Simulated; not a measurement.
Ra3+, configuration [Hg] 6p(up 2.75, down 2.25) (fractional occupations, a model configuration). Method: scalar-relativistic Kohn-Sham, r2SCAN, spin-polarised, spherical densities, finite nucleus; meta-GGA in the generalised Kohn-Sham scheme; Fermi nuclear charge, rms radius 5.7211 fm; computed with a radial shooting solver on a logarithmic mesh with Libxc functionals.

Unscreened Slater integrals over Kohn-Sham orbitals (eV). They are taken over the spin-up orbitals.

F0(6p,6p): 12.298
F2(6p,6p): 6.7768
F0(6p,6s): 13.303
G1(6p,6s): 8.4605
F0(6p,5d): 14.930
F2(6p,5d): 5.0341
G1(6p,5d): 1.6236
G3(6p,5d): 1.5103
F0(6s,6s): 14.753
F0(6s,5d): 17.368
G2(6s,5d): 3.1526
F0(5d,5d): 24.638
F2(5d,5d): 13.049
F4(5d,5d): 8.8444

Derived for the open shells (J is the average intra-shell exchange parameter used in DFT+U). 6p: J = F2/5 = 1.355 eV.

The run behind this needed 0.27 s of wall time on one thread (processor not recorded).
